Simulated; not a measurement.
Consider the ligand exchange at the Si–O bond: `[SiH3]OC1=CS1` + `COB(O)S` → `COB(S)O[SiH3]` + `OC1=CS1`.

Isolated molecules relaxed with PBE0-D4/def2-TZVP; ΔE leaves out vibrations. CCSD(T)/CBS adds triple-zeta CCSD(T) − MP2 to the extrapolated MP2 energy (def2 sets, frozen cores). This one scheme is used for every species. DFT in def2-TZVPP. Each species was taken in one conformer, which may not be the lowest.

`[SiH3]OC1=CS1`:

Z-matrix (Å, degrees):
```
Si
O 1 1.687
H 1 1.481 2 109.3
H 1 1.479 2 109.2 3 121.8
H 1 1.477 2 103.5 3 -118.5
C 2 1.302 1 123.0 3 -75.9
S 6 1.806 2 137.3 1 -16.2
C 6 1.276 2 149.8 1 165.1
H 8 1.072 6 155.9 2 -1.5
```

`COB(O)S`:

Z-matrix (Å, degrees):
```
C
O 1 1.412
H 1 1.089 2 107.7
H 1 1.094 2 111.1 3 -119.3
H 1 1.094 2 111.1 3 119.3
B 2 1.358 1 122.2 3 -179.8
S 6 1.826 2 121.2 1 0.0
O 6 1.360 2 119.4 1 -180.0
H 7 1.341 6 94.3 2 180.0
H 8 0.962 6 111.4 2 0.0
```

`COB(S)O[SiH3]`:

Cartesian coordinates in Å:
```
C -0.856 -2.063 0.414
O -1.140 -0.767 0.905
B -0.483 0.332 0.470
S -0.941 1.954 1.181
O 0.495 0.253 -0.473
Si 1.555 1.295 -1.186
H -1.748 -2.457 -0.076
H -0.602 -2.708 1.257
H -0.028 -2.053 -0.297
H -1.863 1.451 2.016
H 0.983 2.664 -1.241
H 2.822 1.308 -0.414
H 1.805 0.791 -2.557
```

`OC1=CS1`:

```xyz
6

O    -0.561    0.989    1.039
C     0.133    0.250    0.203
C     0.213   -0.678   -0.676
S     1.843    0.169   -0.245
H    -1.490    0.728    1.000
H    -0.137   -1.458   -1.321
```

```json
{"level": "PBE", "ΔE (eV)": "0.07"}
{"level": "SCS-MP2/def2-TZVPP", "ΔE (eV)": "0.08"}
```

Problem. What does CCSD(T)/CBS give? (Estimate.)

Solution. Computed: +0.07 eV. The listed levels differ from it by 0.00, 0.01 eV.

Largest T1 diagnostic among the species: 0.013.

In def2-TZVPP, CCSD(T) changes the Hartree–Fock value by +0.06 eV (the triples alone add +0.01 eV) and MP2 changes it by +0.09 eV.

CCSD(T)/CBS has its own doubt, a few kJ/mol and more with outer-core shells, so smaller differences from it don't rank the levels.

Wall-clock times of runs on species here (6 to 13 atoms): PBE0-D4/def2-TZVPP single point (4 runs), 2.2 to 4.3 s each on 2 to 4 threads, plus one NVIDIA H100 GPU for one of the runs; CCSD(T)/def2-TZVPP single point (4 runs), 9.5 to 80 s each on 2 to 4 threads, plus one NVIDIA H100 GPU for 2 of the runs; PBE0-D4/def2-TZVP relaxation (4 runs), 20 to 85 s each on 2 to 4 threads, plus one NVIDIA H100 GPU for 2 of the runs; PBE0-D4/def2-TZVP vibrational analysis, 61 s on 2 threads. They ran on AMD EPYC 7R13 or Arm Neoverse V1. The hosts and some GPUs were shared with other jobs. The program was a development build.
